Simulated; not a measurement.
Values are calculated unless marked as measured or tabulated.
N+, 6 electrons, occupied as [He] 2s2 2p1.5 3p0.5 (fractional occupations, a model configuration).

Code: a radial shooting solver on a logarithmic mesh with Libxc functionals. Model: Dirac Kohn-Sham, AM05, spin-unpolarised, spherical densities, finite nucleus; open shells are shared between the two j in proportion to 2j + 1; Fermi nuclear charge, rms radius 2.5582 fm.

Energy parts (eV):
| part | energy |
|---|---|
| total | -1450.212 |
| kinetic | 1445.876 |
| electron-nucleus | -3312.085 |
| Hartree | 570.150 |
| exchange-correlation | -154.153 |

Orbitals (lengths in bohr, moments of r in powers of bohr; r(90%) holds 90 % of the orbital's charge):
orbital,occ.,eigenvalue (eV),r(90%),<r^4>,<r>
1s1/2,2,-405.8504,0.413,0.01356,0.2304
2s1/2,2,-37.0078,1.91,5.637,1.214
2p1/2,0.5,-25.3708,2.02,7.315,1.209
2p3/2,1,-25.3445,2.02,7.336,1.210
3s1/2,0,-7.3591,6.14,597.1,4.152
3p1/2,0.166667,-5.4307,7.13,1083,4.792
3p3/2,0.333333,-5.4284,7.14,1085,4.794
3d3/2,0,-3.3369,8.80,2470,5.760
3d5/2,0,-3.3368,8.80,2470,5.760

The highest occupied level is 3p3/2 at -5.428 eV. The configuration is held as typed, so some empty levels lie below it. Summed over all electrons, <r^2> = 19.56 bohr^2, which gives a Langevin (diamagnetic) susceptibility term of -15.5 x 10^-6 cm^3/mol. The density falls to 0.001 e/bohr^3 at r = 3.27 bohr.

The calculation behind this took 0.1 s (wall time) on one thread of Arm Neoverse N1. The host was shared, so the time is rough.
